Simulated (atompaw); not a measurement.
## Which change was made? (Ac, PAW (atompaw))

atompaw 4.2.0.5 input, output lines left out:

```
Ac 89
GGA-PBE scalarrelativistic loggrid 2001 logderivrange -5 5 251
7 7 6 5 0 0
7 0 1
7 1 0
6 2 1
5 3 0
0 0 0
c
c
c
c
c
v
v
c
c
c
c
v
v
c
c
c
v
c
v
3
3.00 2.20 2.00 2.25
n
n
y
-0.15
n
y
0.95
n
custom polynom2 7 10 vanderbiltortho gaussian
bessel
2.15
3.00
2.35
2.85
3.00
3.00
3.00
1.80
```

Cutoffs, loose and tight: the cutoffs (Ry, on a coarse ladder) from which the occupation-weighted sum of valence levels, in a spherical-Bessel basis at the reference potential, stays within 10 and 1 mRy of its value at 400 Ry. They see the waves, projectors and local potential, not the compensation charge or the core.

The base gives: outcome: generated, no UPF (negative core plus compensation charge); cutoff, loose: 18 Ry; cutoff, tight: 30 Ry; bound ghosts: none.

**Question.** After one change the result is: outcome: generated; cutoff, loose: 18 Ry; cutoff, tight: 30 Ry; bound ghosts: none. Which change was it?
A. augmentation besselshape compensation charge, radius 2.20 bohr; PAW radius 3.00 bohr; waves and projectors: custom polynom2 7 10 vanderbiltortho
B. augmentation gaussian compensation charge, radius 2.20 bohr; PAW radius 3.00 bohr; waves and projectors: custom rrkj gramschmidtortho
C. local potential ultrasoft scheme with l = 4 at -0.5 Ry, radius 2.00 bohr

**Answer.** A. The others give: augmentation gaussian compensation charge, radius 2.20 bohr; PAW radius 3.00 bohr; waves and projectors: custom rrkj gramschmidtortho → outcome: generated, no UPF (negative core plus compensation charge); cutoff, loose: 15 Ry; cutoff, tight: 25 Ry; bound ghosts: none | local potential ultrasoft scheme with l = 4 at -0.5 Ry, radius 2.00 bohr → outcome: generated, no UPF (negative core plus compensation charge); cutoff, loose: 18 Ry; cutoff, tight: 30 Ry; bound ghosts: s.

Cost: 4 timed runs behind this took 12 to 13 s of wall time each, on one thread (processor not recorded).
